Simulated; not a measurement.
Reactions of `[BH2][AlH][SiH3]`.

Calculated with an electronic-structure code (gas phase, PBE0-D4/def2-TZVP geometries, no zero-point term in ΔE). CCSD(T)/CBS adds triple-zeta CCSD(T) − MP2 to the extrapolated MP2 energy (def2 sets, frozen cores). This one scheme is used for every species. Functionals use def2-TZVPP. For As, Br outer-core shells are correlated without core-valence functions, which leaves a few kJ/mol of doubt a bond. Scalar relativity is left out up to krypton. One conformer a species, not always the lowest. Close contacts that the SMILES don't draw, and that count in the energies: O···B 1.68 Å in `BCO`; H···Al 2.01 Å in `[AlH2][S][AlH][SiH3]`.

```tsv
reaction	ωB97X-V (kJ/mol)	B2PLYP (kJ/mol)	CCSD(T)/CBS(def2) (kJ/mol)
`[BH2][AlH][SiH3]` + `CN([SiH3])[SiH](O)O` → `[BH2][AlH][N](C)[SiH3]` + `O[SiH](O)[SiH3]`	-4	-7	-3
`[BH2][AlH][SiH3]` + `O[SiH3]` → `[SiH3][O][AlH][SiH3]` + BH₃	-186	-193	-188
`[BH2][AlH][SiH3]` + `O=C(O)O` → `O=C(O)O[SiH3]` + `[BH2][AlH2]`	-71	-74	-72
`[BH2][AlH][SiH3]` + `[AlH3]` → `[AlH2][SiH3]` + `[BH2][AlH2]`	3	4	4
`[BH2][AlH][SiH3]` + `BCO` → `[BH2][AlH][OH]` + `BC[SiH3]`	-239	-251	-250
`[BH2][AlH][SiH3]` + HBr → `[SiH3][AlH][Br]` + BH₃	-192	-196	-195
`[BH2][AlH][SiH3]` + `OC[AsH2]` → `B[AsH]CO` + `[AlH2][SiH3]`	-50	-51	-53
`[BH2][AlH][SiH3]` + `[AlH2][SH]` → `[SiH3][AlH][SH]` + `[BH2][AlH2]`	1	2	2
`[BH2][AlH][SiH3]` + `[AlH2][SH]` → `[AlH2][S][AlH][SiH3]` + BH₃	-150	-147	-157
`[BH2][AlH][SiH3]` + `COCN` → `[BH2][AlH][CH2]OC` + `N[SiH3]`	-45	-52	-52
```

Largest T1 diagnostic: 0.014, for `O=C(O)O`.

Wall-clock times of runs on species here (2 to 15 atoms): PBE0-D4/def2-TZVPP single point (25 runs), 0.35 to 8.5 s each on 2 to 4 threads, plus one NVIDIA H100 GPU for one of the runs; PBE0-D4/def2-TZVP vibrational analysis (21 runs), 3.5 s to 4.4 min each on 2 to 4 threads, plus one NVIDIA H100 GPU for one of the runs. They ran on various AMD EPYC, Arm Neoverse and Intel Xeon processors (where recorded). Some hosts and some GPUs were shared with other jobs. The program was a development build.
